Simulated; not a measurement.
Mo2(OMe)6 (C₆H₁₈Mo₂O₆), relaxed as a singlet with RKS r2SCAN-D4/def2-SVP, starting from the GFN1-xTB geometry. Force threshold 0.03 eV/Å.

In the def2 sets Mo takes a core potential; there is no spin–orbit coupling. The restricted singlet is unstable towards broken spin symmetry in Hartree–Fock (as tested in another run); at r2SCAN-D4/def2-SVP this wasn't settled. The relaxation made no stability test and no search for a lower SCF solution.

Start:

```xyz
32

Mo    1.389    0.273   -0.514
O     1.488    0.531   -2.314
C     0.983    0.734   -3.596
O     2.158   -1.334   -0.053
C     2.116   -2.611    0.502
O     2.230    1.641    0.348
C     2.317    2.734    1.206
Mo   -1.009    0.072    0.243
O    -1.073   -0.150    2.055
C    -0.518   -0.295    3.324
O    -1.827    1.669   -0.270
C    -3.184    1.812    0.039
O    -1.802   -1.363   -0.561
C    -1.835   -2.480   -1.391
H     1.261    1.732   -3.963
H     1.394   -0.014   -4.289
H    -0.118    0.652   -3.611
H     1.094   -2.880    0.823
H     2.778   -2.668    1.379
H     2.454   -3.357   -0.232
H     3.185    2.626    1.871
H     1.412    2.826    1.831
H     2.437    3.663    0.632
H     0.576   -0.150    3.303
H    -0.726   -1.299    3.721
H    -0.950    0.443    4.015
H    -3.766    1.964   -0.882
H    -3.587    0.920    0.560
H    -3.333    2.687    0.688
H    -0.901   -2.578   -1.972
H    -2.674   -2.404   -2.097
H    -1.969   -3.395   -0.797
```

(1) Estimate the energy that the relaxation releases and the steps that it takes.

(2) Does the start keep its bonding?

(3) Predict the relaxed structure.

## Answers

(1) 1.54 eV, in 20 steps; 1.8 min on 4 threads of AMD EPYC 9R45 on a shared host. The force fell under the threshold at step 12, but the optimiser went on and released 0.004 eV more. No frequencies were taken in this run, so the end may be a saddle point.

(2) By distances, no bond broke or formed. The bond that changes most is Mo1–Mo8, from 2.52 to 2.21 Å (atoms count from 1).

(3) 
```xyz
32

Mo    1.348    0.085   -0.411
O     1.239    0.303   -2.283
C     0.234    0.573   -3.224
O     1.990   -1.605    0.157
C     1.464   -2.732    0.800
O     2.026    1.556    0.557
C     1.504    2.586    1.354
Mo   -0.779    0.052    0.194
O    -0.725   -0.160    2.074
C     0.254   -0.323    3.066
O    -1.259    1.795   -0.442
C    -2.585    2.248   -0.280
O    -1.509   -1.408   -0.764
C    -1.048   -2.398   -1.646
H     0.098    1.662   -3.344
H     0.524    0.147   -4.201
H    -0.739    0.139   -2.926
H     0.390   -2.615    1.046
H     2.014   -2.924    1.739
H     1.576   -3.623    0.155
H     2.262    2.894    2.097
H     0.590    2.271    1.892
H     1.247    3.463    0.733
H     1.277   -0.183    2.668
H     0.184   -1.335    3.504
H     0.090    0.409    3.877
H    -3.031    2.472   -1.265
H    -3.242    1.508    0.226
H    -2.597    3.174    0.323
H    -0.005   -2.216   -1.969
H    -1.692   -2.427   -2.544
H    -1.097   -3.390   -1.163
```
Bond lengths (bridged metal pairs left out): 6 × C–O 1.40 to 1.41 Å; 6 × Mo–O 1.89 to 1.92 Å; 1 × Mo–Mo 2.21 Å; 18 × C–H 1.10 to 1.11 Å.
